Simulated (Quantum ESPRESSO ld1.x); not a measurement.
Q: Po61+, configuration [Ar] 3d5. All-electron calculation, Dirac Kohn-Sham, BLYP, spin-unpolarised, spherical densities, point nucleus; open shells are shared between the two j in proportion to 2j + 1. Program: ld1.x of Quantum ESPRESSO 7.5. Some entries of the table are withheld. Estimate them.

orbital,occ.,eigenvalue (hartree),<r> (bohr)
1s1/2,2,-3580.71,0.01552
2s1/2,2,-771.620,0.06431
2p1/2,2,(1),(2)
2p3/2,4,(3),(4)
3s1/2,2,(5),0.1612
3p1/2,2,-279.847,0.1514
3p3/2,4,-257.115,0.1658
3d3/2,2,(6),(7)
3d5/2,3,(8),(9)

A: 
(1) 2p1/2 eigenvalue (hartree): -748.824
(2) 2p1/2 <r> (bohr): 0.05262
(3) 2p3/2 eigenvalue (hartree): -657.567
(4) 2p3/2 <r> (bohr): 0.06165
(5) 3s1/2 eigenvalue (hartree): -289.195
(6) 3d3/2 eigenvalue (hartree): -243.419
(7) 3d3/2 <r> (bohr): 0.1423
(8) 3d5/2 eigenvalue (hartree): -238.405
(9) 3d5/2 <r> (bohr): 0.1467

The run behind this took 0.84 s on one thread (processor not recorded).
